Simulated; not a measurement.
Bk, configuration [Rn] 5f9 7s2. Method: Dirac Kohn-Sham, SOGGA, spin-unpolarised, spherical densities, finite nucleus; open shells fill j = l - 1/2 first; Fermi nuclear charge, rms radius 5.82 fm (estimated from 0.836 A^(1/3) + 0.57 fm); computed with a radial shooting solver on a logarithmic mesh with Libxc functionals.

Normalised radial functions P(r) = r R(r) (large component), r in bohr:

r            6p1/2    6p3/2
0.0008349   0.0125   0.0010
0.00136     0.0193   0.0025
0.002198    0.0300   0.0059
0.003552    0.0475   0.0134
0.005787    0.0765   0.0299
0.009352    0.1189   0.0609
0.01511     0.1672   0.1099
0.02462     0.1819   0.1580
0.03979     0.0803   0.1319
0.0643     -0.1556  -0.0476
0.1047     -0.2267  -0.2222
0.1693      0.1861   0.0348
0.2736      0.2547   0.3001
0.4457     -0.4606  -0.2701
0.7202     -0.0434  -0.2691
1.164       0.9206   0.6746
1.896       0.6775   0.7854
3.064       0.1546   0.2800
4.952       0.0099   0.0340
8.067       0.0001   0.0008
13.04       0.0000   0.0000

6p1/2: eigenvalue -32.935 eV, 4 radial nodes at r = 0.0477, 0.142, 0.328, 0.733 bohr, <r> = 1.49 bohr, 90 % of the charge inside 2.16 bohr. 6p3/2: eigenvalue -20.861 eV, 4 radial nodes at r = 0.0583, 0.163, 0.371, 0.831 bohr, <r> = 1.77 bohr, 90 % of the charge inside 2.58 bohr.

Time and hardware: the calculation behind this took 0.27 s on one thread (processor not recorded).
